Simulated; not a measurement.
All-electron atom: S5+ in [Ne] 3s1.

Calculated with a radial shooting solver on a logarithmic mesh with Libxc functionals: non-relativistic Kohn-Sham, PBEsol, spin-polarised, spherical densities, point nucleus; open shells are filled with parallel spins first.

Energy parts (eV):
part                      energy
total                 -10623.632
kinetic                10611.611
electron-nucleus      -24397.767
Hartree                 3781.386
exchange-correlation    -618.862

Orbitals (lengths in bohr, moments of r in powers of bohr; <r^-3> diverges for s and p1/2):
| orbital | occ. | eigenvalue (eV) | <r^2> | <r^-3> |
|---|---|---|---|---|
| 1s up | 1 | -2477.015 | 0.01275 | - |
| 1s down | 1 | -2476.711 | 0.01275 | - |
| 2s up | 1 | -289.6337 | 0.2722 | - |
| 2s down | 1 | -289.1821 | 0.2713 | - |
| 2p up | 3 | -236.3479 | 0.2401 | 81.54 |
| 2p down | 3 | -235.9058 | 0.2389 | 81.70 |
| 3s up | 1 | -81.5457 | 2.272 | - |
| 3s down | 0 | -77.8193 | 2.240 | - |
| 3p up | 0 | -68.7758 | 2.557 | 11.18 |
| 3d up | 0 | -51.0699 | 2.944 | 0.8777 |
| 4s up | 0 | -36.7366 | 9.452 | - |

The highest occupied level is 3s up at -81.546 eV. The electron density at the nucleus is 2665 e/bohr^3. Virial ratio -V/T = 2.00113. The spin density at the nucleus is 14.16 e/bohr^3 (1s 0.17, 2s -0.11, 3s 14.10), a Fermi contact field of 742 T. Summed over all electrons, <r^2> = 4.278 bohr^2, which gives a Langevin (diamagnetic) susceptibility term of -3.39 x 10^-6 cm^3/mol. The density falls to 0.001 e/bohr^3 at r = 2.53 bohr.

Run on one thread of a shared host, so times are rough (Arm Neoverse N1): 0.14 s of CPU time, 0.14 s wall, 15 iterations on 2476 mesh points.
